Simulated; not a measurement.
Values are calculated unless marked as measured or tabulated.
Md26+, configuration [Xe] 4f14 5d7 (the NIST ground configuration).

Level of theory: Dirac Kohn-Sham, PBEsol, spin-unpolarised, spherical densities, point nucleus; open shells are shared between the two j in proportion to 2j + 1 (a radial shooting solver on a logarithmic mesh with Libxc functionals).

Energy parts (eV):
total: -968486.51
kinetic: 1268229.69
electron-nucleus: -2524396.32
Hartree: 302260.15
exchange-correlation: -14580.03

Orbitals (lengths in bohr, moments of r in powers of bohr):
\begin{tabular}{lrrrr}
orbital & occ. & eigenvalue (eV) & <r^4> & small-component weight \\ \hline
1s1/2 & 2 & -146888.5 & 1.162e-07 & 1.60e-01 \\
2s1/2 & 2 & -29013.34 & 0.00001498 & 3.84e-02 \\
2p1/2 & 2 & -28062.30 & 8.318e-06 & 3.85e-02 \\
2p3/2 & 4 & -21895.37 & 0.00001882 & 3.11e-02 \\
3s1/2 & 2 & -8040.098 & 0.0005320 & 1.34e-02 \\
3p1/2 & 2 & -7612.088 & 0.0004438 & 1.33e-02 \\
3p3/2 & 4 & -6154.722 & 0.0008008 & 1.11e-02 \\
3d3/2 & 4 & -5511.005 & 0.0004938 & 1.10e-02 \\
3d5/2 & 6 & -5233.735 & 0.0005799 & 1.05e-02 \\
4s1/2 & 2 & -2641.034 & 0.01020 & 5.06e-03 \\
4p1/2 & 2 & -2443.897 & 0.01013 & 4.95e-03 \\
4p3/2 & 4 & -2042.576 & 0.01695 & 4.11e-03 \\
4d3/2 & 4 & -1740.023 & 0.01666 & 3.90e-03 \\
4d5/2 & 6 & -1668.916 & 0.01902 & 3.71e-03 \\
4f5/2 & 6 & -1271.578 & 0.01679 & 3.38e-03 \\
4f7/2 & 8 & -1251.444 & 0.01785 & 3.30e-03 \\
5s1/2 & 2 & -1091.406 & 0.1427 & 1.91e-03 \\
5p1/2 & 2 & -1007.186 & 0.1579 & 1.82e-03 \\
5p3/2 & 4 & -889.5553 & 0.2433 & 1.55e-03 \\
5d3/2 & 2.8 & -763.3747 & 0.3009 & 1.39e-03 \\
5d5/2 & 4.2 & -743.4787 & 0.3334 & 1.34e-03 \\
\end{tabular}

The highest occupied level is 5d5/2 at -743.48 eV. Summed over all electrons, <r^2> = 9.996 bohr^2, which gives a Langevin (diamagnetic) susceptibility term of -7.92 x 10^-6 cm^3/mol. The density falls to 0.001 e/bohr^3 at r = 1.55 bohr.

Timing: the run behind this took 0.17 s of wall time on one thread (processor not recorded).
